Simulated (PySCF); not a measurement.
[PySCF 2.14.0 with density-fitted response routines: σ from GIAO-PBE0/pcSseg-1; geometry: GFN2-xTB; relativity neglected; a single conformation; one averaged value for each set of equivalent atoms; no solvent]

References, each an isolated molecule treated in the same way: TMS for $^{1}$H (σref 31.72), $^{13}$C (σref 186.93). Shifts are as computed. Against solution values, carbons near 30 ppm lie about +3 ppm off and those near 130 ppm about +5 ppm; carbons on Cl a further +6 ppm. Of 1211 compounds with measured shifts, 218 miss one by over three times the rms of a fit or turn the order of signals round; such compounds aren't used in these exercises. Carbons bonded to Cl come out too deshielded. OH and NH positions are gas-phase values without hydrogen bonding to other molecules.

Problem. Order these molecules by the shift of their most shielded carbon, lowest δ first.
A. N#C/C=C\N([SiH3])[SiH2]F
B. Cc1c([SiH3])cccc1C(=O)Cl
C. Cc1ccc(C(=O)Cl)cc1C
D. N#Cc1ccc(Cl)[nH]1

Solution. C (22.7 ppm, methyl carbon on an aromatic ring), B (27.6 ppm, methyl carbon on an aromatic ring), A (76.3 ppm, β carbon of an enol-ether or enamine type C=C), D (105.0 ppm, substituted aromatic carbon next to a ring nitrogen).

Problem. How many $^{13}$C and $^{1}$H signals does each give (equivalence by symmetry and fast rotation, but not about amide C–N or C=N bonds)? `Cc1ccc(C(=O)Cl)cc1C`, `N#Cc1ccc(Cl)[nH]1`, `Cc1c([SiH3])cccc1C(=O)Cl`, `N#C/C=C\N([SiH3])[SiH2]F`

Solution. Cc1ccc(C(=O)Cl)cc1C: 9 C, 5 H; N#Cc1ccc(Cl)[nH]1: 5 C, 3 H; Cc1c([SiH3])cccc1C(=O)Cl: 8 C, 5 H; N#C/C=C\N([SiH3])[SiH2]F: 3 C, 4 H.

Run times: 4 timed runs behind this (PBE0/pcSseg-1 NMR shielding; inputs of 11 to 20 atoms) needed 18 s to 2.6 min of wall time each, on one thread of various Arm Neoverse and Intel Xeon processors (where recorded). Some hosts were shared with other jobs.
